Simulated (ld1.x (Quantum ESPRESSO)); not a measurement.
Building the TM potential for Th (Z = 90) (PBE, scalar-relativistic).

Input for ld1.x (Quantum ESPRESSO) 7.5:

```
&input
   title='Th', zed=90., rel=1, dft='PBE', iswitch=3,
   config='[Rn] 5f0 6d2 7s1 7p1',
   nld=4, rlderiv=4.25, eminld=-5.0, emaxld=5.0, deld=0.02
 /
 &inputp
   pseudotype=2, tm=.true., lloc=0,
   nlcc=.true., rcore=1.50,
   file_pseudopw='Th.UPF', file_wfcaegen='ae.wfc', file_wfcncgen='nc.wfc', file_beta='beta', file_chi='chi'
 /
4
6P  2  1   6.00   0.00  1.80  1.80  0.0
6D  3  2   2.00   0.00  3.90  3.90  0.0
5F  4  3   0.00   0.00  2.05  2.05  0.0
6S  1  0   2.00   0.00  2.60  2.60  0.0
 &test
   configts(1)='5f0 6s2 6p6 6d2 7s1 7p1'
 /
```

Command:

```bash
ld1.x < Th.in > Th.out
```

The program printed (shortened: banner, matrices, multipoles, cross overlaps and the repeated all-electron block are left out):

```
Program LD1 v.7.5
     --------------------------- All-electron run ----------------------------

     Th
     scalar relativistic calculation

     atomic number is 90.00
     dft =PBE   lsd =0 sic =0 latt =0  beta=0.20 tr2=1.0E-14
     Exchange-correlation= PBE
                           (   1   4   3   4   0   0   0)
     mesh =1289 r(mesh) =  99.50325 a.u. xmin = -7.00 dx = 0.01250
     1 Ry =  13.60569312 eV, c = 137.03599908

     n l     nl                  e(Ry)          e(Ha)          e(eV)
     1 0     1S 1( 2.00)     -8089.6421     -4044.8211   -110065.1883
     2 0     2S 1( 2.00)     -1500.1535      -750.0767    -20410.6278
     2 1     2P 1( 6.00)     -1254.7222      -627.3611    -17071.3659
     3 0     3S 1( 2.00)      -376.0606      -188.0303     -5116.5647
     3 1     3P 1( 6.00)      -307.5716      -153.7858     -4184.7248
     4 0     4S 1( 2.00)       -94.6292       -47.3146     -1287.4963
     4 1     4P 1( 6.00)       -72.2484       -36.1242      -982.9894
     3 2     3D 1(10.00)      -246.3250      -123.1625     -3351.4228
     5 0     5S 1( 2.00)       -20.9183       -10.4591      -284.6073
     5 1     5P 1( 6.00)       -14.1047        -7.0523      -191.9041
     4 2     4D 1(10.00)       -49.0963       -24.5482      -667.9895
     6 0     6S 1( 2.00)        -3.4703        -1.7352       -47.2164
     5 2     5D 1(10.00)        -6.7787        -3.3893       -92.2284
     4 3     4F 1(14.00)       -24.3097       -12.1548      -330.7501
     6 1     6P 1( 6.00)        -1.8107        -0.9053       -24.6354
     5 3     5F 1( 0.00)        -0.3748        -0.1874        -5.0991
     6 2     6D 1( 2.00)        -0.3021        -0.1510        -4.1102
     7 0     7S 1( 1.00)        -0.3828        -0.1914        -5.2088
     7 1     7P 1( 1.00)        -0.1366        -0.0683        -1.8585

     final scf error:  6.3E-15 reached in  23 iterations

     Etot =  -52894.993926 Ry,  -26447.496963 Ha, -719673.055095 eV

     Ekin =   61731.956808 Ry,   30865.978404 Ha,  839906.060206 eV
     Encl = -133459.580421 Ry,  -66729.790210 Ha,-1815810.095528 eV
     Eh   =   19739.409999 Ry,    9869.704999 Ha,  268568.354869 eV
     Exc  =    -906.780311 Ry,    -453.390155 Ha,  -12337.374641 eV

     normalization and overlap integrals

     s(1S/1S) =  1.000000  <r> =   0.0141  <r2> =    0.0003  r(max) =   0.0084
     s(2S/2S) =  1.000000  <r> =   0.0592  <r2> =    0.0042  r(max) =   0.0498
     s(2P/2P) =  1.000000  <r> =   0.0549  <r2> =    0.0037  r(max) =   0.0423
     s(3S/3S) =  1.000000  <r> =   0.1527  <r2> =    0.0267  r(max) =   0.1405
     s(3P/3P) =  1.000000  <r> =   0.1565  <r2> =    0.0284  r(max) =   0.1441
     s(4S/4S) =  1.000000  <r> =   0.3316  <r2> =    0.1240  r(max) =   0.3167
     s(4P/4P) =  1.000000  <r> =   0.3565  <r2> =    0.1442  r(max) =   0.3371
     s(3D/3D) =  1.000000  <r> =   0.1422  <r2> =    0.0236  r(max) =   0.1165
     s(5S/5S) =  1.000000  <r> =   0.6972  <r2> =    0.5430  r(max) =   0.6621
     s(5P/5P) =  1.000000  <r> =   0.7848  <r2> =    0.6909  r(max) =   0.7318
     s(4D/4D) =  1.000000  <r> =   0.3707  <r2> =    0.1581  r(max) =   0.3371
     s(6S/6S) =  1.000000  <r> =   1.5337  <r2> =    2.6245  r(max) =   1.4193
     s(5D/5D) =  1.000000  <r> =   0.9286  <r2> =    0.9792  r(max) =   0.8292
     s(4F/4F) =  1.000000  <r> =   0.3702  <r2> =    0.1610  r(max) =   0.2975
     s(6P/6P) =  1.000000  <r> =   1.8726  <r2> =    3.9382  r(max) =   1.6698
     s(5F/5F) =  1.000000  <r> =   1.5847  <r2> =    3.1277  r(max) =   1.1476
     s(6D/6D) =  1.000000  <r> =   3.0476  <r2> =   10.9019  r(max) =   2.3993
     s(7S/7S) =  1.000000  <r> =   3.9887  <r2> =   17.9193  r(max) =   3.4910
     s(7P/7P) =  1.000000  <r> =   5.7063  <r2> =   37.0869  r(max) =   4.7716

     ------------------------ End of All-electron run ------------------------

     --------------------- Generating NC pseudopotential ---------------------

      Generating local pot.: lloc=0, matching radius rcloc =   2.6000

      Computing core charge for nlcc:

       r > 1.51 : true rho core
       r < 1.51 : rho core = a sin(br)/r    a=   5.00  b=   1.84

      Integrated core pseudo-charge :   6.87

      Wfc   6P  rcut= 1.822  Using Troullier-Martins method

      Wfc   6D  rcut= 3.858  Using Troullier-Martins method

      Wfc   5F  rcut= 2.065  Using Troullier-Martins method

     ------------------- End of pseudopotential generation -------------------

     Computing logarithmic derivative in   4.23744
     Computing logarithmic derivative in   4.23744
     Computing the partial wave expansion
       no projector for channel:   0
     R is outside the sphere for l=    1 j= 0.00
     R is outside the sphere for l=    2 j= 0.00
     R is outside the sphere for l=    3 j= 0.00

     ---------------------- Testing the pseudopotential ----------------------

     Th
     scalar relativistic calculation

     atomic number is 90.00   valence charge is 12.00
     dft =PBE   lsd =0 sic =0 latt =0  beta=0.20 tr2=1.0E-14
     mesh =1289 r(mesh) =  99.50325 xmin = -7.00 dx = 0.01250

     n l     nl             e AE (Ry)        e PS (Ry)    De AE-PS (Ry)
     4 3     5F   1( 0.00)       -0.37478       -0.22465       -0.15013  !
     1 0     6S   1( 2.00)       -3.47034       -3.31473       -0.15561  !
     2 1     6P   1( 6.00)       -1.81067       -1.66112       -0.14955  !
     3 2     6D   1( 2.00)       -0.30210       -0.18862       -0.11347  !
     2 0     7S   1( 1.00)       -0.38284       -0.45612        0.07328  !
     3 1     7P   1( 1.00)       -0.13660       -0.08667       -0.04993  !

     eps = 1.0E-14  iter = 24

     Etot =  -52894.993926 Ry,  -26447.496963 Ha, -719673.055095 eV
     Etotps =   -77.150575 Ry,     -38.575287 Ha,   -1049.687043 eV

     Ekin =      15.727377 Ry,       7.863689 Ha,     213.981867 eV
     Encl =    -134.441927 Ry,     -67.220963 Ha,   -1829.175595 eV
     Ehrt =      55.395997 Ry,      27.697999 Ha,     753.700941 eV
     Ecxc =     -16.893769 Ry,      -8.446884 Ha,    -229.851431 eV
     (Ecc =      -6.072706 Ry,      -3.036353 Ha,     -82.623371 eV)
     Epseu=       3.061746 Ry,       1.530873 Ha,      41.657175 eV

     ---------------------- End of pseudopotential test ----------------------
```

A Bessel basis up to 400 Ry misses an occupied level by 0.10 Ry, so cutoffs and ghosts were not judged. The potential misses its own reference levels by up to 2.1 eV, so it is not fit for use. ld1.x takes every shell without a wave as core, so the model core holds the 7p, 7s electrons as well and exchange and correlation see them twice. This cancels in the reference configuration, but the file is broken for other ones, and its errors say nothing about a proper core correction.

Generation and configuration tests took about 5.5 s on one core of a shared server CPU.
